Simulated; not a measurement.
The numbers below are computed, except where a source is named.
Cr22+, configuration [He].

Code: a radial shooting solver on a logarithmic mesh with Libxc functionals. Model: non-relativistic Kohn-Sham, PBE, spin-polarised, spherical densities, point nucleus.

Energy parts (eV):
part                      energy
total                 -15261.745
kinetic                15260.428
electron-nucleus      -30930.778
Hartree                  803.564
exchange-correlation    -394.960

Orbitals (lengths in bohr, moments of r in powers of bohr; r(90%) holds 90 % of the orbital's charge):
1s: occ. 2; eigenvalue (eV) -7283.391; <r^2> 0.005404; <1/r> 23.68; r(90%) 0.113

The highest occupied level is 1s at -7283.4 eV. The electron density at the nucleus is 8573 e/bohr^3.

Cost: the run behind this took 0.09 s on one thread (processor not recorded).
